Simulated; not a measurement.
Consider the redistribution: `F[SiH2]O[SiH](Cl)Cl` + `F[SiH2]/C=C/[SiH3]` → `[SiH3]O[SiH](Cl)Cl` + `F[SiH](F)/C=C\[SiH3]`.

Computed with an electronic-structure code on PBE0-D4/def2-TZVP structures; ΔE is electronic, products minus reactants. CBS: MP2 limit from def2 TZ/QZ plus the TZ coupled-cluster correction, frozen cores. Double bonds are as drawn, so ΔE can hold a change between cis and trans. Each species was taken in one conformer, which may not be the lowest.

Task: Is it downhill or uphill in electronic energy at CCSD(T)/CBS, and by how much? (An estimate is asked.)

Result: Computed: Uphill: ΔE = +3.0 kJ/mol.

Task: What do these levels give: HF/def2-TZVPP, MP2/def2-TZVPP, SCS-MP2/def2-TZVPP, MP2/def2-QZVPP, HF/CBS(def2), CCSD/CBS(def2)? (An estimate is asked.)

Result: the program gave: HF/def2-TZVPP 9.5, MP2/def2-TZVPP 3.5, SCS-MP2/def2-TZVPP 4.2, MP2/def2-QZVPP 4.1, HF/CBS(def2) 10.2, CCSD/CBS(def2) 4.1 kJ/mol.

Largest T1 diagnostic among the species: 0.012.

The D4 term adds −5.0 kJ/mol with B3LYP and −2.7 kJ/mol with PBE0; it sums over pairs of atoms, weighted by their polarisabilities, and B3LYP, whose exchange is more repulsive, gets the larger term. In def2-TZVPP, CCSD(T) changes the Hartree–Fock value by −7.2 kJ/mol (the triples alone add −1.1 kJ/mol) and MP2 changes it by −6.1 kJ/mol.

B3LYP here is the variant with VWN-RPA as its local correlation; programs differ in this.

Wall-clock times of runs on species here (9 to 12 atoms): PBE0-D4/def2-TZVPP single point (4 runs), 1.4 to 2.7 s each on 2 to 4 threads, plus one NVIDIA H100 GPU for one of the runs; PBE0-D4/def2-TZVP vibrational analysis (2 runs), 74 to 99 s each on 4 threads. They ran on various AMD EPYC and Intel Xeon processors (where recorded). Some hosts and some GPUs were shared, and the program was a development build.
